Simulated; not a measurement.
C2H9BOSi can be A, `B[SiH](C)CO`, or B, `BO[SiH](C)C`.

Program: an electronic-structure code. Geometries: PBE0-D4/def2-TZVP. ΔE: electronic, gas phase. CCSD(T)/CBS adds triple-zeta CCSD(T) − MP2 to the extrapolated MP2 energy (def2 sets, frozen cores). DFT in def2-TZVPP. B3LYP here is the variant with VWN-RPA as its local correlation; programs differ in this. Each species was taken in one conformer, which may not be the lowest.

Problem. Which isomer does CCSD(T)/CBS put lower? Give the gap. (Estimate.)

Solution. The program gave: B, by 91.6 kcal/mol.

Problem. Give E(B) − E(A) in kcal/mol with CCSD/def2-TZVPP, B2PLYP, PBE0-D4, r2SCAN-D4, PBE-D4, HF/def2-TZVPP, B3LYP-D4. (An estimate is asked.)

Solution. The calculation gave: CCSD/def2-TZVPP -91.6, B2PLYP -93.0, PBE0-D4 -87.9, r2SCAN-D4 -91.3, PBE-D4 -85.6, HF/def2-TZVPP -95.3, B3LYP-D4 -91.3. None reverses the order clearly.

Largest T1 diagnostic: 0.012.

From PBE to PBE0 (25 % exact exchange), in def2-TZVPP and without D4, E(B) − E(A) moves by −2.3 kcal/mol.

Wall-clock times of runs on species here (14 atoms): PBE-D4/def2-TZVPP single point (2 runs), 2.2 to 3.2 s each; CCSD(T)/def2-TZVPP single point (2 runs), 2.8 to 4.8 min each. They ran on 4 threads of AMD EPYC 9B14 or Arm Neoverse V1. The hosts were shared, and the program was a development build.
